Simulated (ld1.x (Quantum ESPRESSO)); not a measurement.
# Scattering properties, RRKJ potential for rhodium

ld1.x (Quantum ESPRESSO) 7.5 input, shortened:

```
&input
   title='Rh', zed=45., rel=1, dft='PZ', iswitch=3,
   config='[Kr] 4d7 5s2 5p0'
 /
 &inputp
   pseudotype=2, tm=.false., rho0=0.001, lloc=2,
   nlcc=.true.
 /
3
4S  1  0   2.00   0.00  0.90  0.90  0.0
4P  2  1   6.00   0.00  1.25  1.25  0.0
4D  3  2   7.00   0.00  1.30  1.30  0.0
 &test
   configts(1)='4s2 4p6 4d7 5s2 5p0'
 /
```

Occupied shells without a wave of their own: 5s. They enter only through the test configuration that unscreens the potential, and ld1.x also counts them in the model core charge.

The phase is arctan(r·u′/u) with u = r·R(r), unwrapped; energies in Ry, scanned from -8 to 5 Ry. A pole is an energy at which the radial function vanishes at the test radius. The pseudo phase is shifted by a multiple of π to meet the all-electron one at the reference energy, and phase errors are pseudo minus all-electron; the curves can meet again beyond the range given. Levels narrower than the energy grid can be missing from the lists of poles.

Problem. For each channel, where are the poles, and over which energies does the pseudopotential scatter like the atom?

Solution.

```json
{"channel": "s", "radius (bohr)": "1.40", "reference energy (Ry)": "-6.33", "poles, all-electron": "-3.99", "poles, pseudo": "-3.99", "unbroken range about the reference energy with phases within 0.05 rad": "the whole range", "phase error 1 Ry above the reference energy (rad)": "+0.000"}
{"channel": "p", "radius (bohr)": "1.40", "reference energy (Ry)": "-3.96", "poles, all-electron": "-0.87", "poles, pseudo": "-0.87", "unbroken range about the reference energy with phases within 0.05 rad": "the whole range", "phase error 1 Ry above the reference energy (rad)": "+0.000"}
{"channel": "d", "radius (bohr)": "1.40", "reference energy (Ry)": "-0.65", "poles, all-electron": "4.04", "poles, pseudo": "4.00", "unbroken range about the reference energy with phases within 0.05 rad": "the whole range", "phase error 1 Ry above the reference energy (rad)": "-0.000"}
```

ld1.x takes every shell without a wave as core, so the model core holds the 5s electrons as well and exchange and correlation see them twice. This cancels in the reference configuration, but the file is broken for other ones, and its errors say nothing about a proper core correction.

Phases in the s channel:

| E (Ry) | all-electron | pseudo |
| --- | --- | --- |
| -8.00 | 0.409 | 0.410 |
| -7.52 | -0.148 | -0.147 |
| -7.04 | -0.725 | -0.725 |
| -6.56 | -1.078 | -1.078 |
| -6.08 | -1.272 | -1.271 |
| -5.60 | -1.387 | -1.387 |
| -5.12 | -1.463 | -1.463 |
| -4.64 | -1.517 | -1.517 |
| -4.16 | -1.558 | -1.558 |
| -3.68 | -1.591 | -1.591 |
| -3.20 | -1.619 | -1.618 |
| -2.72 | -1.642 | -1.641 |
| -2.24 | -1.663 | -1.662 |
| -1.76 | -1.682 | -1.681 |
| -1.28 | -1.700 | -1.699 |
| -0.80 | -1.717 | -1.716 |
| -0.32 | -1.734 | -1.733 |
| 0.16 | -1.751 | -1.750 |
| 0.64 | -1.769 | -1.767 |
| 1.12 | -1.787 | -1.785 |
| 1.60 | -1.806 | -1.804 |
| 2.08 | -1.827 | -1.824 |
| 2.56 | -1.850 | -1.847 |
| 3.04 | -1.875 | -1.871 |
| 3.52 | -1.904 | -1.899 |
| 4.00 | -1.937 | -1.932 |
| 4.48 | -1.976 | -1.969 |
| 4.96 | -2.022 | -2.014 |

Timing: the run behind this took 2.1 s on one thread (processor not recorded).
